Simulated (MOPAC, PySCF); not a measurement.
[Zn(N(CH3)2)2], neutral singlet in the gas phase. 

Cartesian coordinates (Å):
```xyz
19

Zn    -0.0954    -0.2420    -0.1716
N      1.5171    -1.0215     0.1140
C      2.7681    -0.3153    -0.0169
C      1.6768    -2.4364     0.3452
H      3.4074    -0.4125     0.8993
H      3.3938    -0.6883    -0.8708
H      2.6069     0.7702    -0.1836
H      2.2274    -2.9560    -0.4835
H      2.2557    -2.6499     1.2816
H      0.6954    -2.9443     0.4503
N     -1.6900     0.5852    -0.4219
C     -2.4899     1.0992     0.6630
C     -2.3492     0.6503    -1.7033
H     -2.7710     2.1739     0.5095
H     -3.4559     0.5436     0.7963
H     -1.9478     1.0431     1.6301
H     -3.3057     0.0638    -1.7343
H     -2.6221     1.7006    -1.9860
H     -1.7013     0.2566    -2.5141
```
Charge 0, spin multiplicity 1.

All levels are single points at this geometry (PBE-D3(BJ)/def2-SVP); Pople sets use spherical d functions. Orbital energies aren't observables, and empty levels follow the basis.

B3LYP/LANL2DZ in PySCF gives gap (eV) = 4.79.

### Question
Estimate the gap (eV) from each of these levels: B3LYP-D3(BJ)/def2-TZVP in PySCF; TPSSh-D3(BJ)/def2-TZVP in PySCF; B3LYP/3-21G in PySCF; PBE/6-31G* (LANL2DZ on Zn) in PySCF; SVWN5/6-31G* (LANL2DZ on Zn) in PySCF; HF/3-21G in PySCF; HF/STO-3G in PySCF; PM6 in MOPAC.

### Answer

```
level                                  gap (eV)
-------------------------------------  --------
B3LYP-D3(BJ)/def2-TZVP in PySCF            4.99
TPSSh-D3(BJ)/def2-TZVP in PySCF            4.47
B3LYP/3-21G in PySCF                       5.04
PBE/6-31G* (LANL2DZ on Zn) in PySCF        3.16
SVWN5/6-31G* (LANL2DZ on Zn) in PySCF      3.03
HF/3-21G in PySCF                         11.05
HF/STO-3G in PySCF                        11.39
PM6 in MOPAC                               7.97
```
